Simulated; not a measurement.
RuCp(cyclohexadienyl) (C11H12Ru). The state is a singlet with charge 0. Geometry PBE-D4/def2-SVP, basis def2-TZVP.

```xyz
24

Ru   -0.2225    0.1706    0.0033
C    -1.8304    1.6722    0.0556
C    -0.7197    2.1855   -0.7082
C     0.4218    2.2758    0.1732
C     0.0206    1.8118    1.4672
C    -1.3704    1.4338    1.4006
H    -2.8535    1.5251   -0.3121
H    -0.7442    2.4953   -1.7604
H     1.4207    2.6381   -0.0987
H     0.6625    1.7510    2.3546
H    -1.9755    1.0638    2.2375
C     1.9184   -1.6129   -0.0751
C     1.3350   -0.7744   -1.1994
C     0.0410   -1.1030   -1.7184
C    -0.9115   -1.7174   -0.8321
C    -0.5352   -1.8956    0.5453
C     0.7907   -1.5236    0.9389
H     2.8219   -1.1158    0.3288
H     2.2137   -2.6544   -0.3647
H     2.0052   -0.1764   -1.8385
H    -0.2792   -0.7898   -2.7249
H    -1.9347   -1.9383   -1.1700
H    -1.2990   -2.1932    1.2813
H     1.0244   -1.5283    2.0161
```

```csv
run,HOMO (eV),LUMO (eV)
A,-4.49,-0.78
B,-4.62,-0.56
C,-8.10,2.45
D,-5.38,0.04
E,-4.34,-0.64
F,-5.59,0.29
```

In the def2 sets Ru takes a core potential; there is no spin–orbit coupling. LC-ωPBE has ω = 0.4 bohr⁻¹. B3LYP takes the VWN-RPA correlation. Single mean-field runs in def2-TZVP are fitted with def2-universal-jkfit.

The runs used B3LYP, BLYP, LC-ωPBE, PBE, PBE0, r2SCAN. Estimate which is which.

A PBE (0 % exact exchange); B r2SCAN (0 % exact exchange); C LC-ωPBE (range-separated); D B3LYP (20 % exact exchange); E BLYP (0 % exact exchange); F PBE0 (25 % exact exchange). Exact exchange lowers occupied and raises empty levels; among semilocal functionals meta-GGAs tend to open the gap a little, and such runs are hard to tell apart. The gap grows from 3.70 eV (BLYP) to 10.54 eV (LC-ωPBE).

Time and hardware: 6 timed runs behind this (inputs of 24 atoms) took 5.5 to 8.5 s of wall time each (median 7 s), on one NVIDIA H100 GPU, with 2 threads of AMD EPYC 7R13. Of these: PBE-D4/def2-TZVP single point, 5.5 s; LC-wPBE/def2-TZVP single point, 7.5 s. Launch command: `dft run in.yaml --threads 2 --pin off --events-out ev --progress --plain --max-ram 22528MiB --backend cuda --devices 0, --max-vram 18GiB`. Each time covers all that its run computed. The hosts and some GPUs were shared, and the program was a development build.
